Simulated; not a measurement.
Reactions of C₂H₆F₂Ge (`[CH3][GeH2][CH](F)F`).

Computed with an electronic-structure code on PBE0-D4/def2-TZVP structures; ΔE is electronic, products minus reactants. CCSD(T)/CBS adds triple-zeta CCSD(T) − MP2 to the extrapolated MP2 energy (def2 sets, frozen cores). This one scheme is used for every species. Functionals use def2-TZVPP. For Ge outer-core shells are correlated without core-valence functions, which leaves a few kJ/mol of doubt a bond. Scalar relativity is left out up to krypton. One conformer a species, not always the lowest.

```tsv
reaction	B2PLYP (eV)	PBE-D4 (eV)	HF/CBS(def2) (eV)	CCSD(T)/CBS(def2) (eV)
`[CH3][GeH2][CH](F)F` → `[CH3][Ge]([CH3])([F])[F]`	-3.44	-3.18	-3.53	-3.47
`[CH3][GeH2][CH](F)F` + SiH₄ → `F[CH](F)[GeH2][SiH3]` + CH₄	-0.34	-0.47	-0.26	-0.35
`[CH3][GeH2][CH](F)F` → `CC(F)F` + `[GeH2]`	1.28	1.40	0.93	1.39
`[CH3][GeH2][CH](F)F` → `F[C]F` + `[CH3][GeH3]`	2.39	2.52	2.00	2.44
`[CH3][GeH2][CH](F)F` + `C[SiH](N)N` → `CN[SiH](C)N` + `F[CH](F)[GeH3]`	0.75	0.70	0.69	0.78
`[CH3][GeH2][CH](F)F` + H₂ → `F[CH](F)[GeH3]` + CH₄	-0.42	-0.36	-0.59	-0.34
`[CH3][GeH2][CH](F)F` + HCl → `[CH3][GeH2][Cl]` + difluoromethane	-1.25	-1.13	-1.50	-1.20
`[CH3][GeH2][CH](F)F` + H₂S → `[CH3][GeH2][SH]` + difluoromethane	-0.90	-0.84	-1.04	-0.88
`[CH3][GeH2][CH](F)F` + `C#CO` → `C#C[O][GeH2][CH3]` + difluoromethane	-0.97	-0.82	-1.14	-0.92
`[CH3][GeH2][CH](F)F` → difluoromethane + `[CH3][GeH]`	1.23	1.33	0.97	1.32
```

Largest T1 diagnostic: 0.017, for `F[C]F`.

Wall-clock times of runs on species here (2 to 15 atoms): PBE-D4/def2-TZVPP single point (21 runs), 0.1 to 4.1 s each on 2 to 4 threads; PBE0-D4/def2-TZVP relaxation (21 runs), 0.15 to 35 s each on 2 to 4 threads, plus one NVIDIA H100 GPU for one of the runs. They ran on various AMD EPYC, Arm Neoverse and Intel Xeon processors (where recorded). Some hosts and some GPUs were shared, and the program was a development build.
